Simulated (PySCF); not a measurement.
Species: cis-Zr(NHMe2)2F4, C4H14F4N2Zr (singlet state).
Geometry (PBE0-D3(BJ)/def2-SVP, Å), atoms numbered from 1 in this order:
```xyz
25
C4H14F4N2Zr angstrom
Zr    -0.6631    0.0143   -0.6485
N     -1.1561    0.0060    1.7791
C     -1.8837   -1.2025    2.1667
C     -1.8707    1.2208    2.1726
H     -0.2531    0.0010    2.2559
H     -1.2980   -2.0886    1.8940
H     -2.8302   -1.2327    1.6083
H     -2.1113   -1.2196    3.2474
H     -2.1002    1.2337    3.2530
H     -1.2717    2.1011    1.9094
H     -2.8135    1.2681    1.6096
F     -0.6446    0.0306   -2.5840
N      1.7569   -0.0272   -1.1804
C      2.1723    1.1926   -1.8734
C      2.1030   -1.2283   -1.9413
H      2.2474   -0.0673   -0.2856
H      1.9311    2.0671   -1.2570
H      1.6058    1.2693   -2.8122
H      3.2510    1.1860   -2.1107
H      3.1778   -1.2620   -2.1938
H      1.8285   -2.1202   -1.3651
H      1.5207   -1.2296   -2.8735
F     -2.5981    0.0468   -0.6028
F     -0.0799    1.7842   -0.0856
F     -0.1303   -1.7798   -0.1113
```

The closed-shell ground state was solved at several levels (PySCF, density fitting, gas phase). Atoms past krypton carry effective core potentials; spin–orbit coupling is left out.

```json
{"level": "CAM-B3LYP/def2-SVPD", "basis functions": "358", "total energy (Eh)": "-716.4343", "HOMO (eV)": "-9.77", "LUMO (eV)": "0.37", "gap (eV)": "10.14", "dipole (D)": "5.58"}
{"level": "PBE0/pcSseg-1 (def2-TZVP on Zr)", "basis functions": "280", "total energy (Eh)": "-716.3984", "HOMO (eV)": "-8.34", "LUMO (eV)": "-0.26", "gap (eV)": "8.08", "dipole (D)": "5.57"}
```

(1) Estimate the row for KT2/pcSseg-1 (def2-TZVP on Zr), a basis of 280 functions; the other rows only guide the guess.

(2) Over all these levels, which gives the widest orbital gap and which the narrowest?

(3) How far do the dipole and the HOMO energy spread over the levels?

Results:

(1) Total energy -726.8536 Eh, HOMO -6.96 eV, LUMO -1.36 eV, gap 5.60 eV, dipole 5.36 D.

(2) CAM-B3LYP/def2-SVPD (range-separated hybrid) has the widest, 10.14 eV, and KT2/pcSseg-1 (def2-TZVP on Zr) (GGA) the narrowest, 5.60 eV. Functional and basis both differ between the two, so the spread mixes both effects.

(3) The dipole runs from 5.36 to 5.58 D (mean 5.50 D) and the HOMO from -9.77 to -6.96 eV.

Wall times with 25 atoms in the input: KT2/pcSseg-1 Zr:def2-TZVP NMR shielding, 2.5 min; PBE0/pcSseg-1 Zr:def2-TZVP NMR shielding, 3 min; TDDFT CAM-B3LYP/def2-SVPD, 6.8 min. They ran on 2 threads of AMD EPYC. This isn't a like-for-like benchmark. The hosts were shared with other jobs, which can slow a run.
